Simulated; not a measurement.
Consider the ligand exchange at the Si–O bond: `C=C[SiH2]O[SiH2]F` + H–F → `F[SiH2]F` + `C=C[SiH2]O`.

Calculated with an electronic-structure code (gas phase, PBE0-D4/def2-TZVP geometries, no zero-point term in ΔE). CBS: MP2 limit from def2 TZ/QZ plus the TZ coupled-cluster correction, frozen cores. This one scheme is used for every species. Functionals use def2-TZVPP. HSE06 is defined as in plane-wave codes. Each species was taken in one conformer, which may not be the lowest.

(1) Is it downhill or uphill in electronic energy at CCSD(T)/CBS, and by how much? (An estimate is asked.)

(2) What do these levels give: PBE, revPBE, r2SCAN0, HSE06, BHLYP, LC-ωPBE, RPA@PBE/def2-TZVPP, CCSD(T)/def2-SVP, HF/def2-TZVPP, SCS-MP2/def2-TZVPP, MP2/def2-QZVPP, HF/CBS(def2)? (An estimate is asked.)

Largest T1 diagnostic among the species: 0.012.

## Answers

(1) The program gave: Downhill: ΔE = -16.7 kJ/mol.

(2) The program gave: PBE -28.0, revPBE -29.8, r2SCAN0 -22.4, HSE06 -23.6, BHLYP -24.4, LC-ωPBE -24.1, RPA@PBE/def2-TZVPP -19.7, CCSD(T)/def2-SVP -17.5, HF/def2-TZVPP -23.3, SCS-MP2/def2-TZVPP -19.9, MP2/def2-QZVPP -16.6, HF/CBS(def2) -23.1 kJ/mol.

From BLYP to BHLYP (50 % exact exchange), in def2-TZVPP and without D4, ΔE moves by +7.4 kJ/mol. In def2-TZVPP, CCSD(T) changes the Hartree–Fock value by +4.9 kJ/mol (the triples alone add +0.4 kJ/mol) and MP2 changes it by +5.6 kJ/mol.

Wall times of runs on species here (2 to 13 atoms): CCSD(T)/def2-SVP single point (4 runs), 0.15 to 6.5 s each on 2 to 4 threads, plus one NVIDIA H100 GPU for one of the runs; PBE0-D4/def2-TZVP vibrational analysis (4 runs), 1.2 s to 4 min each on 2 to 4 threads, plus one NVIDIA H100 GPU for one of the runs. The processor was Arm Neoverse V2 (where recorded). Some hosts and some GPUs were shared, and the program was a development build.
